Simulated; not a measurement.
Results of a calculation; reference values are marked as such.
All-electron atom: Es+ in [Rn] 5f11 7s1 (the NIST ground configuration).

Code: a radial shooting solver on a logarithmic mesh with Libxc functionals. Model: scalar-relativistic Kohn-Sham, LDA (Slater exchange, VWN5 correlation), spin-polarised, spherical densities, finite nucleus; open shells are filled with parallel spins first (spin-orbit coupling, left out, can overturn this in heavy ions); Fermi nuclear charge, rms radius 5.85 fm (estimated from 0.836 A^(1/3) + 0.57 fm).

Energy parts (eV):
part                       energy
total                  -919149.79
kinetic                1116529.61
electron-nucleus      -2359565.77
Hartree                 338143.27
exchange-correlation    -14256.91

Orbitals (lengths in bohr, moments of r in powers of bohr; <r^-3> diverges for s and p1/2; r(max) is where P^2 peaks):
[
 {"orbital": "1s up", "occ.": "1", "eigenvalue (eV)": "-138893.9", "<r^-3>": "-", "r(max)": "0.007072", "<r^2>": "0.0002116"},
 {"orbital": "1s down", "occ.": "1", "eigenvalue (eV)": "-138893.8", "<r^-3>": "-", "r(max)": "0.007072", "<r^2>": "0.0002116"},
 {"orbital": "2s up", "occ.": "1", "eigenvalue (eV)": "-26736.59", "<r^-3>": "-", "r(max)": "0.04300", "<r^2>": "0.003129"},
 {"orbital": "2s down", "occ.": "1", "eigenvalue (eV)": "-26736.56", "<r^-3>": "-", "r(max)": "0.04300", "<r^2>": "0.003129"},
 {"orbital": "2p up", "occ.": "3", "eigenvalue (eV)": "-21605.13", "<r^-3>": "65280", "r(max)": "0.03757", "<r^2>": "0.002918"},
 {"orbital": "2p down", "occ.": "3", "eigenvalue (eV)": "-21605.10", "<r^-3>": "65280", "r(max)": "0.03757", "<r^2>": "0.002918"},
 {"orbital": "3s up", "occ.": "1", "eigenvalue (eV)": "-6910.197", "<r^-3>": "-", "r(max)": "0.1224", "<r^2>": "0.02008"},
 {"orbital": "3s down", "occ.": "1", "eigenvalue (eV)": "-6909.804", "<r^-3>": "-", "r(max)": "0.1224", "<r^2>": "0.02007"},
 {"orbital": "3p up", "occ.": "3", "eigenvalue (eV)": "-5509.484", "<r^-3>": "16300", "r(max)": "0.1270", "<r^2>": "0.02220"},
 {"orbital": "3p down", "occ.": "3", "eigenvalue (eV)": "-5509.072", "<r^-3>": "16300", "r(max)": "0.1270", "<r^2>": "0.02220"},
 {"orbital": "3d up", "occ.": "5", "eigenvalue (eV)": "-4425.667", "<r^-3>": "1685", "r(max)": "0.1041", "<r^2>": "0.01861"},
 {"orbital": "3d down", "occ.": "5", "eigenvalue (eV)": "-4425.329", "<r^-3>": "1685", "r(max)": "0.1041", "<r^2>": "0.01861"},
 {"orbital": "4s up", "occ.": "1", "eigenvalue (eV)": "-1836.756", "<r^-3>": "-", "r(max)": "0.2714", "<r^2>": "0.09120"},
 {"orbital": "4s down", "occ.": "1", "eigenvalue (eV)": "-1836.462", "<r^-3>": "-", "r(max)": "0.2714", "<r^2>": "0.09120"},
 {"orbital": "4p up", "occ.": "3", "eigenvalue (eV)": "-1380.441", "<r^-3>": "4456", "r(max)": "0.2937", "<r^2>": "0.1087"},
 {"orbital": "4p down", "occ.": "3", "eigenvalue (eV)": "-1380.167", "<r^-3>": "4456", "r(max)": "0.2937", "<r^2>": "0.1087"},
 {"orbital": "4d up", "occ.": "5", "eigenvalue (eV)": "-968.0203", "<r^-3>": "425.9", "r(max)": "0.2962", "<r^2>": "0.1176"},
 {"orbital": "4d down", "occ.": "5", "eigenvalue (eV)": "-967.7183", "<r^-3>": "425.9", "r(max)": "0.2962", "<r^2>": "0.1176"},
 {"orbital": "4f up", "occ.": "7", "eigenvalue (eV)": "-547.9651", "<r^-3>": "98.00", "r(max)": "0.2533", "<r^2>": "0.1118"},
 {"orbital": "4f down", "occ.": "7", "eigenvalue (eV)": "-547.5497", "<r^-3>": "98.00", "r(max)": "0.2534", "<r^2>": "0.1117"},
 {"orbital": "5s up", "occ.": "1", "eigenvalue (eV)": "-425.8541", "<r^-3>": "-", "r(max)": "0.5529", "<r^2>": "0.3732"},
 {"orbital": "5s down", "occ.": "1", "eigenvalue (eV)": "-424.6341", "<r^-3>": "-", "r(max)": "0.5526", "<r^2>": "0.3726"},
 {"orbital": "5p up", "occ.": "3", "eigenvalue (eV)": "-279.5445", "<r^-3>": "1147", "r(max)": "0.6187", "<r^2>": "0.4816"},
 {"orbital": "5p down", "occ.": "3", "eigenvalue (eV)": "-278.0465", "<r^-3>": "1150", "r(max)": "0.6183", "<r^2>": "0.4807"},
 {"orbital": "5d up", "occ.": "5", "eigenvalue (eV)": "-139.0408", "<r^-3>": "91.57", "r(max)": "0.6909", "<r^2>": "0.6529"},
 {"orbital": "5d down", "occ.": "5", "eigenvalue (eV)": "-137.3392", "<r^-3>": "91.87", "r(max)": "0.6902", "<r^2>": "0.6521"},
 {"orbital": "5f up", "occ.": "7", "eigenvalue (eV)": "-12.2169", "<r^-3>": "10.54", "r(max)": "0.8482", "<r^2>": "1.646"},
 {"orbital": "5f down", "occ.": "4", "eigenvalue (eV)": "-10.5837", "<r^-3>": "10.42", "r(max)": "0.8480", "<r^2>": "1.697"},
 {"orbital": "6s up", "occ.": "1", "eigenvalue (eV)": "-65.6951", "<r^-3>": "-", "r(max)": "1.161", "<r^2>": "1.818"},
 {"orbital": "6s down", "occ.": "1", "eigenvalue (eV)": "-64.1897", "<r^-3>": "-", "r(max)": "1.163", "<r^2>": "1.831"},
 {"orbital": "6p up", "occ.": "3", "eigenvalue (eV)": "-32.0866", "<r^-3>": "169.1", "r(max)": "1.417", "<r^2>": "2.991"},
 {"orbital": "6p down", "occ.": "3", "eigenvalue (eV)": "-30.9195", "<r^-3>": "166.1", "r(max)": "1.422", "<r^2>": "3.017"},
 {"orbital": "7s up", "occ.": "1", "eigenvalue (eV)": "-10.1024", "<r^-3>": "-", "r(max)": "3.035", "<r^2>": "13.48"},
 {"orbital": "7s down", "occ.": "0", "eigenvalue (eV)": "-9.2117", "<r^-3>": "-", "r(max)": "3.049", "<r^2>": "14.06"}
]

The highest occupied level is 7s up at -10.102 eV. The spin density at the nucleus is 300.9 e/bohr^3 (1s 1.0, 2s -2.4, 3s -10.9, 4s 7.8, 5s -38.9, 6s 31.5, 7s 313.0). Summed over all electrons, <r^2> = 67.58 bohr^2, which gives a Langevin (diamagnetic) susceptibility term of -53.5 x 10^-6 cm^3/mol. The electron density at the nucleus is 1.25e+07 e/bohr^3 (large components only). The density falls to 0.001 e/bohr^3 at r = 4.36 bohr.

The calculation behind this took 2.6 s on one thread (processor not recorded).
